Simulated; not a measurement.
Input and output for `C[N](C)[Zr]([NH2])([OH])[I]`.

```yaml
crystal:
  periodic: [false, false, false]
  atoms:
    - {symbol: C, position_ang: [-0.340058, 1.414702, -1.242139]}
    - {symbol: N, position_ang: [-0.518076, 0.291298, -0.360322]}
    - {symbol: C, position_ang: [-1.906614, -0.039399, -0.134798]}
    - {symbol: Zr, position_ang: [0.772212, -0.917219, 0.598972]}
    - {symbol: N, position_ang: [2.635223, -0.205205, 0.273706]}
    - {symbol: O, position_ang: [0.426498, -0.931121, 2.492104]}
    - {symbol: I, position_ang: [0.430358, -3.417422, -0.566812]}
    - {symbol: H, position_ang: [-0.827865, 2.316702, -0.845644]}
    - {symbol: H, position_ang: [0.721016, 1.635400, -1.368467]}
    - {symbol: H, position_ang: [-0.771553, 1.217062, -2.233539]}
    - {symbol: H, position_ang: [-2.004220, -0.907335, 0.531196]}
    - {symbol: H, position_ang: [-2.414947, -0.306640, -1.071055]}
    - {symbol: H, position_ang: [-2.454353, 0.792872, 0.328993]}
    - {symbol: H, position_ang: [3.113434, -0.262339, -0.616895]}
    - {symbol: H, position_ang: [3.287510, 0.125887, 0.971380]}
    - {symbol: H, position_ang: [-0.148575, -0.807263, 3.243321]}
basis:
  gaussian: {orbitals: def2-mTZVPP, nuclear_model: gaussian}
hamiltonian: {xc: {name: LC-wPBE}}
accuracy: high
```

```sh
$ dft run in.yaml --threads 4 --pin off --events-out ev --progress --plain --max-ram 66560MiB --backend cpu
```

Shortened log:

```
Functional definition: LC-wPBE
4761 factors; integrals over basis functions are off by at most 6.6e-8 eV
1118 factors; integrals over basis functions are off by at most 2.5e-9 eV
mean field evaluation 1: about -16618.3368 eV, gradient 8.7e1 eV
mean field evaluation 2: about -16609.9358 eV, gradient 1.1e2 eV
mean field evaluation 4: about -16631.8447 eV, gradient 3.6e0 eV
mean field evaluation 8: about -16631.8769 eV, gradient 1.5e-1 eV
mean field evaluation 16: about -16631.8769 eV, gradient 3.1e-4 eV
mean field -16631.87694859 eV, -611.2102043698 hartree, gradient 5.9e-8 eV, S^2 0.000000; 0 other end points of the search recorded, 0 dependent functions left out
reference -16631.87694860 eV, -611.2102043698 hartree; 40, 40 occupied and 184, 184 virtual orbitals, 4761 factors
Total energy: -16631.87694860 eV, -611.2102043698 hartree
```

It took 29 s on 4 threads of a server CPU on a shared host, with 1.9 GiB of host memory at the peak.
